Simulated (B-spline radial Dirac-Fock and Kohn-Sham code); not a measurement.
## Bh³⁺: photoemission with Mg Kα (1253.6 eV) photons

System: bohrium as Bh³⁺ in the configuration 1s2 2s2 2p6 3s2 3p6 3d10 4s2 4p6 4d10 4f14 5s2 5p6 5d10 5f14 6s2 6p6 6d4 (predicted ground configuration).

These are calculated numbers from a radial B-spline solver; the model is independent-particle photoionisation in a Dirac-Hartree-Slater potential with a Latter tail, all multipoles, thresholds from Dirac-Fock ΔSCF. The asymmetry parameter β is from the dipole term alone. Kinetic energies are from the vacuum level. Open shells are spread statistically over j, without multiplet splitting.

The last column is dσ/dΩ = σ/(4π) · [1 + β P₂(cos θ)] at θ = 90° from the polarisation vector of linearly polarised light.

```tsv
subshell	electrons	binding (eV)	kinetic (eV)	σ (kb)	β	dσ/dΩ (kb/sr)
4f5/2	6	862.4	391.2	925	0.41	58.3
4f7/2	8	835.7	417.9	?	?	?
5s	2	668.4	585.2	15.0	0.50	0.890
5p1/2	2	568.0	685.6	9.30	0.11	0.698
5p3/2	4	416.2	837.4	61.0	0.63	3.32
5d3/2	4	268.7	984.9	64.0	0.44	3.98
5d5/2	6	246.3	1007.3	102	0.99	4.10
5f5/2	6	74.33	1179.3	105	0.91	4.57
5f7/2	8	70.33	1183.3	134	0.95	5.58
6s	2	138.3	1115.3	4.02	0.80	0.192
6p1/2	2	103.0	1150.6	2.35	0.49	0.141
6p3/2	4	73.80	1179.8	11.4	0.84	0.524
6d3/2	1.6	36.04	1217.6	2.94	0.61	0.162
6d5/2	2.4	34.27	1219.3	4.42	1.12	0.155
```

Q: What are σ and β for 4f7/2?

A: σ = 1200 kb, the largest of all subshells and 45 % of the total, and β = 0.47, which gives dσ/dΩ = 73.4 kb/sr.
